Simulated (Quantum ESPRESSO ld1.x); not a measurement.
Results of a calculation; reference values are marked as such.
Q: The aim is the protactinium ion Pa3+ in [Rn] 5f2. This ld1.x (Quantum ESPRESSO 7.5) run was made with `OMP_NUM_THREADS=1 ld1.x < ld1.in > ld1.out`. Can the result be used? Name any fault.

```
 &input
    zed=91.0,
    iswitch=1,
    rel=0,
    lsd=1,
    dft='PW',
    config='[Rn] 5f2 5f2',
    prefix='ld1',
    max_out_wfc=37,
    file_charge='ld1.rho',
 /
```

Output (excerpt):

```
     Program LD1 v.7.5 starts

     --------------------------- All-electron run ----------------------------

     atomic number is 91.00
     dft =PW   lsd =1 sic =0 latt =0  beta=0.20 tr2=1.0E-14
     Exchange-correlation= PW
                           (   1   4   0   0   0   0   0)
     mesh =2015 r(mesh) =  99.59784 a.u. xmin = -7.00 dx = 0.00800
     1 Ry =  13.60569312 eV

     n l     nl                  e(Ry)          e(Ha)          e(eV)
     1 0     1S 1( 1.00)     -7212.2671     -3606.1335    -98127.8927
     2 0     2S 1( 1.00)     -1247.3001      -623.6500    -16970.3818
     2 1     2P 1( 3.00)     -1206.5079      -603.2540    -16415.3766
     3 0     3S 1( 1.00)      -312.4554      -156.2277     -4251.1717
     3 1     3P 1( 3.00)      -292.4947      -146.2473     -3979.5926
     4 0     4S 1( 1.00)       -77.6647       -38.8324     -1056.6823
     4 1     4P 1( 3.00)       -68.5017       -34.2508      -932.0130
     3 2     3D 1( 5.00)      -255.0890      -127.5445     -3470.6620
     5 0     5S 1( 1.00)       -16.4894        -8.2447      -224.3493
     5 1     5P 1( 3.00)       -12.9907        -6.4953      -176.7468
     4 2     4D 1( 5.00)       -51.4017       -25.7008      -699.3552
     6 0     6S 1( 1.00)        -2.4644        -1.2322       -33.5292
     5 2     5D 1( 5.00)        -6.9188        -3.4594       -94.1345
     4 3     4F 1( 7.00)       -27.7419       -13.8710      -377.4478
     6 1     6P 1( 3.00)        -1.5547        -0.7773       -21.1522
     5 3     5F 1( 2.00)        -0.4072        -0.2036        -5.5401
     5 3     5F 2( 2.00)        -0.4072        -0.2036        -5.5401
     1 0     1S 2( 1.00)     -7212.2671     -3606.1335    -98127.8927
     2 0     2S 2( 1.00)     -1247.3001      -623.6500    -16970.3818
     2 1     2P 2( 3.00)     -1206.5079      -603.2540    -16415.3766
     3 0     3S 2( 1.00)      -312.4554      -156.2277     -4251.1717
     3 1     3P 2( 3.00)      -292.4947      -146.2473     -3979.5926
     4 0     4S 2( 1.00)       -77.6647       -38.8324     -1056.6823
     4 1     4P 2( 3.00)       -68.5017       -34.2508      -932.0130
     3 2     3D 2( 5.00)      -255.0890      -127.5445     -3470.6620
     5 0     5S 2( 1.00)       -16.4894        -8.2447      -224.3493
     5 1     5P 2( 3.00)       -12.9907        -6.4953      -176.7468
     4 2     4D 2( 5.00)       -51.4017       -25.7008      -699.3552
     6 0     6S 2( 1.00)        -2.4644        -1.2322       -33.5292
     5 2     5D 2( 5.00)        -6.9188        -3.4594       -94.1345
     4 3     4F 2( 7.00)       -27.7419       -13.8710      -377.4478
     6 1     6P 2( 3.00)        -1.5547        -0.7773       -21.1522

     final scf error:  2.1E-15 reached in  29 iterations

     Etot =  -50002.455536 Ry,  -25001.227768 Ha, -680318.065412 eV
     Total magnetization:    0.00 Bohr mag.

     Ekin =   49988.319961 Ry,   24994.159981 Ha,  680125.741124 eV
     Encl = -118677.579505 Ry,  -59338.789753 Ha,-1614690.727328 eV
     Eh   =   19522.680640 Ry,    9761.340320 Ha,  265619.601728 eV
     Exc  =    -835.876632 Ry,    -417.938316 Ha,  -11372.680937 eV
```

A: No (ran as typed). The line at issue: config='[Rn] 5f2 5f2'. The string holds 90 electrons for Z = 91, so the species has charge 1 and is not the one meant. The run is valid for that other species. The sound input gives -24999.9820 hartree.

Run times: of two timed runs behind this, the shorter needed 0.73 s of wall time and the longer 0.81 s, on one thread (processor not recorded).
